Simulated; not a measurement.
Values are calculated unless marked as measured or tabulated.
Problem. Excited configurations of Fr+: one electron is placed in a higher orbital outside [Hg] 6p5. The ground configuration is [Rn]. Level of theory: scalar-relativistic Kohn-Sham, PBE, spin-polarised, spherical densities, point nucleus; open shells are filled with parallel spins first (spin-orbit coupling, left out, can overturn this in heavy ions) (a radial shooting solver on a logarithmic mesh with Libxc functionals). Excitation = E - E(ground); binding = E(ion) - E, where the ion is the core of charge +2; n* = 2/sqrt(2 binding) in atomic units, and the quantum defect is n - n*.

outer orbital  excitation (eV)  binding (eV)     n*  quantum defect  eigenvalue (eV)  <r> (bohr)
5f                      17.433         4.432  3.504           1.496           -2.473       5.603
6d                      13.375         8.490  2.532           3.468           -5.695       3.775
7s                      11.833        10.032  2.329           4.671           -7.778       4.389
7p                      14.788         7.076  2.773           4.227           -5.483       5.722
7f                      19.633         2.232  4.938           2.062           -1.737       16.40

Estimate the row for 7d.

Solution. excitation (eV) 17.497; binding (eV) 4.368; n* 3.530; quantum defect 3.470; eigenvalue (eV) -3.369; <r> (bohr) 8.537. The Delta-SCF ionisation energy is 21.865 eV (NIST Atomic Spectra Database: 22 eV, semi-empirical). Self-interaction in the functional shifts the binding energies and quantum defects, so they are the method's values and not measured ones. Open shells are spherical and high-spin; term and fine-structure splittings are not resolved. Spin-orbit splitting is averaged out at the scalar-relativistic level.

Timing: 8 timed runs behind this took 0.41 to 0.63 s of wall time each (median 0.45 s), on one thread (processor not recorded).
